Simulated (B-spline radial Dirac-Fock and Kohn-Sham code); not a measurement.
# Kohn-Sham estimates against Dirac-Fock for the levels of U²⁸⁺

System: U²⁸⁺, configuration [Kr] 4d10 4f14 5s2 5p2.

The density-functional columns are spherical, spin-unpolarised Dirac-Kohn-Sham results without Breit or QED terms: −ε is minus the orbital energy of the initial state and ΔSCF the difference of two total energies. The reference in the last column comes from Dirac-Fock ΔSCF + Breit + QED. All numbers are from a radial B-spline solver, in eV; a selection of levels is shown. For the 1s level of heavy atoms much of the gap between ΔSCF and the reference is the Breit and QED part, -735.8 eV here; for other levels the error of the functional can be larger.

```tsv
level	LDA −ε	LDA ΔSCF	Dirac-Fock
K	116341.8	117127.4	116395.0
L1	22356.8	22519.9	22554.9
L2	21617.4	21826.9	21741.6
L3	17792.0	17957.8	17957.2
M1	6199.2	6257.9	6326.8
M2	5857.3	5920.1	5959.7
M3	4973.6	5029.1	5077.6
M4	4422.1	4486.8	4501.7
M5	4242.2	4304.4	4324.8
N1	2114.3	2146.2	2190.7
N2	1958.8	1990.8	2023.6
N3	1724.0	1753.6	1787.8
N4	1473.1	1503.1	1522.1
N5	1429.3	1458.6	1478.2
N6	1099.6	1130.1	1129.6
N7	1087.8	1118.0	1118.3
O1	973.5	991.8	984.9
O2,3	859.7	876.8	872.1
```

Values without a named source are computed, but for edge energies of neutral atoms, which are taken from tables.
